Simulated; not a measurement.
Consider the formal exchange of groups at a C–Si bond: `N#C[SiH2]Cl` + `CCO` → `CC(O)C#N` + `[SiH3]Cl`.

Gas-phase electronic energies from the program, PBE0-D4/def2-TZVP geometries. CCSD(T)/CBS is the MP2 limit (def2-TZVPP, def2-QZVPP) plus CCSD(T) − MP2 in def2-TZVPP, frozen cores. This one scheme is used for every species. DFT in def2-TZVPP. B3LYP here is the variant with VWN-RPA as its local correlation; programs differ in this. One conformer a species, not always the lowest.

```csv
level,ΔE (kJ/mol)
BLYP-D4,42.5
B3LYP,42.3
```

(1) What does CCSD(T)/CBS give? (Best estimate.)

Largest T1 diagnostic among the species: 0.012.

Answers

(1) The program gave: +44.6 kJ/mol. The listed levels differ from it by -2.1, -2.3 kJ/mol.

At CCSD(T), def2-SVP lies −11.0 kJ/mol from the extrapolated value and def2-TZVPP −2.0 kJ/mol. Leaving LDA and LC-ωPBE aside and taking each functional with its dispersion term where it has one, the values, not all of them listed here, spread over 6.3 kJ/mol, from PBE0-D4 to B2PLYP. LDA lies −10.0 kJ/mol from PBE without D4.

CCSD(T)/CBS has its own doubt, a few kJ/mol and more with outer-core shells, so smaller differences from it don't rank the levels.

Wall times of runs on species here (5 to 10 atoms): BLYP-D4/def2-TZVPP single point (4 runs), 0.9 to 2.8 s each; PBE0-D4/def2-TZVP vibrational analysis (4 runs), 13 s to 3 min each. They ran on 2 threads of Arm Neoverse V1 (where recorded). Some hosts were shared, so the times are rough. The program was a development build.
